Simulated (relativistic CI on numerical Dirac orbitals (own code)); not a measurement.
Calculated at this level of theory: Dirac-Coulomb-Breit CI, orbitals from a KLI potential per configuration, model QED (radiative potential, 1s self-energy scaled to tabulated hydrogen-like ionisation energies), unscaled Slater integrals (own radial code, finite nucleus).

CI space (outside the closed core [Ne]): 3s²3p⁶3d, 3s²3p⁵3d², 3s3p⁶3d², 3s²3p⁶4s, 3s²3p⁶4p, 3s²3p⁶4d, 3s²3p⁵3d4s, 3s²3p⁶4f, 3s²3p⁵3d4p, 3s²3p⁵3d4d, 3s²3p⁵3d4f, 3s²3p⁶5s, 3s3p⁶3d4s, 3s²3p⁶5p, 3s²3p⁶5d, 3s²3p⁶5f, 3s²3p⁶5g, 3s3p⁶3d4p, 3p⁶3d²4p, 3s3p⁶4s², 3s3p⁶3d4d, 3p⁶3d³, 3p⁵3d⁴, 3p⁵3d³4s, 3p⁶3d²4s, 3p⁵3d²4s². Double excitations out of closed p, d and f shells are left out; levels of such configurations are missing from the list, as are those of other unlisted configurations, and high levels can miss mixing partners. These lack a partner that the ground configuration has and come out too high: 3s²3p⁵3d4p, 3s²3p⁵3d4d, 3s²3p⁵3d4f.

At this charge energies of transitions that change n are usually good to better than 1 %, and those within a shell (Δn = 0) to a few per cent.

Outline of the computed level scheme of Mt XCI. Lowest level of each configuration: 3s²3p⁶3d ²D3/2 at 0.00 eV; 3s²3p⁵3d² ⁴D°3/2 at 427.07 eV; 3s3p⁶3d² ⁴F3/2 at 3333.52 eV.

Some strong electric-dipole decays among the lowest 45 levels: 3s3p⁶3d² ⁴P1/2 → 3s²3p⁵3d² ²P°3/2 (2.0e+14 s⁻¹); 3s²3p⁵3d² ²D°3/2 → 3s²3p⁶3d ²D3/2 (1.9e+14 s⁻¹); 3s3p⁶3d² ⁴F5/2 → 3s²3p⁵3d² ²G°7/2 (1.4e+14 s⁻¹); 3s²3p⁵3d² ²P°3/2 → 3s²3p⁶3d ²D5/2 (1.2e+14 s⁻¹); 3s²3p⁵3d² ²D°5/2 → 3s²3p⁶3d ²D5/2 (1.2e+14 s⁻¹); 3s²3p⁵3d² ²F°7/2 → 3s²3p⁶3d ²D5/2 (1.2e+14 s⁻¹); 3s²3p⁵3d² ²P°1/2 → 3s²3p⁶3d ²D3/2 (9.5e+13 s⁻¹); 3s3p⁶3d² ⁴F3/2 → 3s²3p⁵3d² ⁴D°3/2 (7.8e+13 s⁻¹).

LS names give the leading component of a level, which can be under half, so a name can repeat, a term be missing and a line seem to break the LS rules.

Cost: the run behind this took 2 s of wall time on one thread of Intel Xeon Platinum 8488C (Sapphire Rapids). The host was shared with other jobs.
